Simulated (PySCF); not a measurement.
Excitations are Tamm–Dancoff values on a coarser integration grid. The basis has no diffuse functions, so Rydberg states are missing or too high.

Cartesian coordinates (Å):
```xyz
20

C     -3.0573    -0.1974    -0.7570
N     -1.8311    -0.1761    -0.0056
C     -2.0097    -0.1585     1.4197
In    -0.0522     0.0080    -0.9281
Cl    -0.1882     0.0276    -3.2827
N      1.8282     0.0727    -0.2143
C      2.9525     0.2202    -1.0992
C      2.1626     0.1215     1.1819
H     -3.6967     0.6840    -0.5420
H     -2.8569    -0.2043    -1.8391
H     -3.6618    -1.0981    -0.5249
H     -2.5736    -1.0467     1.7719
H     -2.5727     0.7339     1.7656
H     -1.0453    -0.1594     1.9506
H      3.4815     1.1844    -0.9493
H      3.7000    -0.5847    -0.9452
H      2.6342     0.1780    -2.1519
H      2.8820    -0.6770     1.4575
H      2.6301     1.0856     1.4730
H      1.2743    -0.0138     1.8178
```
Charge 0, multiplicity 1.

Problem. Estimate the LUMO, S1 excitation (TDA), HOMO–LUMO gap, brightest of the four lowest singlets (TDA) and HOMO that TPSSh-D3(BJ)/def2-TZVP // PBE0-D3(BJ)/def2-SVP (PySCF 2.14.0) returns for this input.

Solution. 
```json
{
  "LUMO": "-1.70 eV",
  "S1 excitation (TDA)": "3.14 eV",
  "HOMO–LUMO gap": "3.62 eV",
  "brightest of the four lowest singlets (TDA)": "4.45 eV",
  "HOMO": "-5.32 eV"
}
```
